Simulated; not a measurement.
CH4B2S (`B1BSC1`). The species carries charge 0 and has multiplicity 1.

```xyz
8

B    -0.7001    0.0872   -0.4326
B     0.7160    0.4068   -1.1759
S     1.1510   -0.7570    0.1491
C    -0.2771   -0.0281    1.0749
H    -1.6085   -0.5510   -0.8798
H     1.4104    0.7414   -2.0753
H    -0.7821   -0.7384    1.7274
H     0.0904    0.8390    1.6122
```

**Question.** List the harmonic frequencies (cm⁻¹, unscaled) at PBE0-D4/def2-TZVP. (An estimate is asked.)

**Answer.** The program gave: 299, 438, 583, 662, 745, 811, 843, 861, 948, 966, 1007, 1098, 1116, 1467, 2611, 2731, 3119, 3205.

**Question.** Is this a minimum?

**Answer.** Yes, all 18 modes are real.

**Question.** Give the ideal-gas thermochemistry at 298.15 K and 1 bar (rigid rotor, harmonic oscillator; point group C1, symmetry number 1).

**Answer.** Zero-point energy 140.6 kJ/mol; H(298) − E = 154.4 kJ/mol; entropy 280.8 J/(mol·K), of which translation 161.8, rotation 100.9, vibration 18.1; G(298) − E = 70.7 kJ/mol.

Wall-clock times of runs on this molecule (8 atoms): PBE0-D4/def2-TZVP relaxation, 19 s; PBE0-D4/def2-TZVP vibrational analysis, 1.7 min. They ran on 2 threads of Arm Neoverse V1. The hosts were shared, so the times are rough. The program was a development build.
